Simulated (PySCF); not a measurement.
Screening by computed properties: pick the candidate that meets the target.

Each SMILES stands for a single optimised conformer of the isolated species (atoms past krypton carry core potentials, spin–orbit coupling is left out); the electronic structure was computed with PySCF and density fitting.

The conformers computed, where there is a choice (atom-mapped SMILES and torsion angles):
- `[CH3:1][O+:2]([AlH3-:3])[CH2:4][O:5][CH:6]=[O:7]`: C1–O2–C4–O5 -79°, O2–C4–O5–C6 96°, C4–O5–C6–O7 -2°
- `[CH2:1]=[CH:2][CH2:3][Si:4]([CH3:5])([CH3:6])[O:7][SiH3:8]`: C1–C2–C3–Si4 -105°, C2–C3–Si4–C5 -57°, C3–Si4–O7–Si8 -30°
- `[CH3:1][CH2:2]/[C:3](=[CH:4]\[SiH3:5])[Si@@H:6]([CH3:7])[OH:8]`: C1–C2–C3–C4 115°, C2–C3–Si6–C7 98°, H–O8–Si6–C3 -53°
- `[CH2:1]=[CH:2][c:3]1[cH:4][cH:5][cH:6][o:7]1`: C1–C2–C3–C4 180°

The conformers of `O=C(F)C1CCCCC1` aren't listed.

(1) Wanted: dipole moment above 2 D (CAM-B3LYP/def2-SVPD) and HOMO energy below -8.7 eV (CAM-B3LYP/def2-SVPD), at PBE0-D3(BJ)/def2-SVP geometries. Which candidate meets both?
A. `[SiH3][Te][SiH3]`
B. `Br[Te](Br)(Br)Br`
C. `C(=O)OC[O+](C)[AlH3-]`
D. `c1ccc(c(c1)Cl)F`
E. `C=CC[Si](C)(C)O[SiH3]`

(2) Wanted: static isotropic polarisability above 100 au (CAM-B3LYP/def2-SVPD) and electronic spatial extent ⟨r²⟩ about the centre of nuclear charge above 1800 bohr² (CAM-B3LYP/def2-SVPD), at PBE0-D3(BJ)/def2-SVP geometries. Which candidate meets both?
A. `CC/C([Si@@H](C)O)=C\[SiH3]`
B. `C=Cc1ccco1`
C. `Fc1ccccc1Cl`
D. `C=CC[Si](C)(C)O[SiH3]`

(3) Wanted: HOMO–LUMO gap between 9.2 eV and 10 eV (CAM-B3LYP/def2-SVPD) and lowest singlet excitation above 5.6 eV (TDDFT CAM-B3LYP/def2-SVPD), at PBE0-D3(BJ)/def2-SVP geometries. Which candidate meets both?
A. `C=CC[Si](C)(C)O[SiH3]`
B. `[O+]#[C-]->[Ag][SiH3]`
C. `C[O+]([AlH3-])COC=O`
D. `Br[Te](Br)(Br)Br`
E. `Fc1ccccc1Cl`
F. `O=C(F)C1CCCCC1`
G. `[SiH3][Te][SiH3]`

(4) Wanted: vertical ionisation energy below 8.3 eV (ΔSCF CAM-B3LYP/def2-SVPD) and smallest rotational constant above 0.9 GHz (PBE0-D3(BJ)/def2-SVP), at PBE0-D3(BJ)/def2-SVP geometries. Which candidate meets both?
A. `C(C)/C([Si@@H](C)O)=C\[SiH3]`
B. `Fc1ccccc1Cl`
C. `Br[Te](Br)(Br)Br`
D. `[SiH3][Te][SiH3]`
E. `C=CC[Si](C)(C)O[SiH3]`
F. `c1c(occ1)C=C`

## Answers

(1) C. Computed values:
| species | dipole moment | HOMO energy |
| --- | --- | --- |
| Br[Te](Br)(Br)Br | 0.05 D | -9.09 eV |
| [SiH3][Te][SiH3] | 0.70 D | -7.64 eV |
| C=CC[Si](C)(C)O[SiH3] | 1.29 D | -8.30 eV |
| c1ccc(c(c1)Cl)F | 2.63 D | -8.53 eV |
| C(=O)OC[O+](C)[AlH3-] | 3.63 D | -8.91 eV |

(2) A. Computed values:
| species | static isotropic polarisability | electronic spatial extent ⟨r²⟩ about the centre of nuclear charge |
| --- | --- | --- |
| C=Cc1ccco1 | 77.7 au | 720 bohr² |
| Fc1ccccc1Cl | 82.1 au | 1055 bohr² |
| C=CC[Si](C)(C)O[SiH3] | 114.5 au | 1643 bohr² |
| CC/C([Si@@H](C)O)=C\[SiH3] | 119.4 au | 1876 bohr² |

(3) A. Computed values:
```csv
species,HOMO–LUMO gap,lowest singlet excitation
Br[Te](Br)(Br)Br,5.78 eV,2.87 eV
[O+]#[C-]->[Ag][SiH3],6.18 eV,3.48 eV
[SiH3][Te][SiH3],7.68 eV,4.29 eV
Fc1ccccc1Cl,8.69 eV,5.29 eV
C[O+]([AlH3-])COC=O,9.07 eV,5.85 eV
C=CC[Si](C)(C)O[SiH3],9.25 eV,6.62 eV
O=C(F)C1CCCCC1,10.74 eV,5.97 eV
```

(4) F. Computed values:
```csv
species,vertical ionisation energy,smallest rotational constant
c1c(occ1)C=C,8.10 eV,1.668 GHz
[SiH3][Te][SiH3],8.43 eV,1.459 GHz
C=CC[Si](C)(C)O[SiH3],8.96 eV,0.821 GHz
Fc1ccccc1Cl,9.28 eV,1.015 GHz
C(C)/C([Si@@H](C)O)=C\[SiH3],9.41 eV,0.665 GHz
Br[Te](Br)(Br)Br,9.76 eV,0.302 GHz
```

Wall-clock times with 5 to 22 atoms in the input: PBE0-D3(BJ)/def2-SVP geometry optimisation (6 runs), 28 s to 6.8 min each; TDDFT CAM-B3LYP/def2-SVPD (9 runs), 29 s to 14 min each. They ran on one thread of various AMD EPYC, Arm Neoverse and Intel Xeon processors (where recorded). This isn't a like-for-like benchmark. Some hosts were shared with other jobs.
